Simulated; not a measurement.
The gradient vanishes at this geometry of [BeH3]− (point group D3h).

```xyz
4

Be     0.0000     0.0000     0.0000
H      1.4345     0.0000     0.0000
H     -0.7173     1.2423     0.0000
H     -0.7173    -1.2423     0.0000
```
Charge -1, spin multiplicity 1.

### Question
Is this stationary point a minimum or a saddle point for Hartree-Fock/def2-TZVPD, restricted as run? Give the evidence from the Hessian.

### Answer
Minimum. Vibrational wavenumbers (cm⁻¹): 873, 918, 918, 1658, 1658, 1700.
